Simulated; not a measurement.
The numbers below are computed, except where a source is named.
Species: V. Configuration: [Ar] 3d4 4s1 (not the ground configuration).

Level of theory: scalar-relativistic Kohn-Sham, LDA (Slater exchange, Perdew-Zunger correlation), spin-polarised, spherical densities, finite nucleus; open shells are filled with parallel spins first; Fermi nuclear charge, rms radius 3.6002 fm (a radial shooting solver on a logarithmic mesh with Libxc functionals).

Energy parts (eV):
| part | energy |
|---|---|
| total | -25773.304 |
| kinetic | 25998.332 |
| electron-nucleus | -61488.730 |
| Hartree | 10898.681 |
| exchange-correlation | -1181.586 |

Orbitals (lengths in bohr, moments of r in powers of bohr; <r^-3> diverges for s and p1/2):
[
 {"orbital": "1s up", "occ.": "1", "eigenvalue (eV)": "-5346.641", "<r^-3>": "-"},
 {"orbital": "1s down", "occ.": "1", "eigenvalue (eV)": "-5346.617", "<r^-3>": "-"},
 {"orbital": "2s up", "occ.": "1", "eigenvalue (eV)": "-596.5266", "<r^-3>": "-"},
 {"orbital": "2s down", "occ.": "1", "eigenvalue (eV)": "-595.3777", "<r^-3>": "-"},
 {"orbital": "2p up", "occ.": "3", "eigenvalue (eV)": "-498.2141", "<r^-3>": "309.8"},
 {"orbital": "2p down", "occ.": "3", "eigenvalue (eV)": "-497.3157", "<r^-3>": "310.6"},
 {"orbital": "3s up", "occ.": "1", "eigenvalue (eV)": "-66.7671", "<r^-3>": "-"},
 {"orbital": "3s down", "occ.": "1", "eigenvalue (eV)": "-63.7516", "<r^-3>": "-"},
 {"orbital": "3p up", "occ.": "3", "eigenvalue (eV)": "-41.0393", "<r^-3>": "36.33"},
 {"orbital": "3p down", "occ.": "3", "eigenvalue (eV)": "-38.0472", "<r^-3>": "36.14"},
 {"orbital": "4s up", "occ.": "1", "eigenvalue (eV)": "-4.4693", "<r^-3>": "-"},
 {"orbital": "3d up", "occ.": "4", "eigenvalue (eV)": "-3.2287", "<r^-3>": "2.203"},
 {"orbital": "4s down", "occ.": "0", "eigenvalue (eV)": "-2.4461", "<r^-3>": "-"},
 {"orbital": "4p up", "occ.": "0", "eigenvalue (eV)": "-1.3609", "<r^-3>": "1.327"},
 {"orbital": "3d down", "occ.": "0", "eigenvalue (eV)": "-0.4246", "<r^-3>": "1.964"},
 {"orbital": "4p down", "occ.": "0", "eigenvalue (eV)": "-0.2495", "<r^-3>": "0.4693"},
 {"orbital": "5s up", "occ.": "0", "eigenvalue (eV)": "-0.0365", "<r^-3>": "-"}
]

The highest occupied level is 3d up at -3.229 eV. The density falls to 0.001 e/bohr^3 at r = 4.52 bohr. Summed over all electrons, <r^2> = 39.52 bohr^2, which gives a Langevin (diamagnetic) susceptibility term of -31.3 x 10^-6 cm^3/mol.

Cost: the calculation behind this needed 0.3 s of wall time on one thread (processor not recorded).
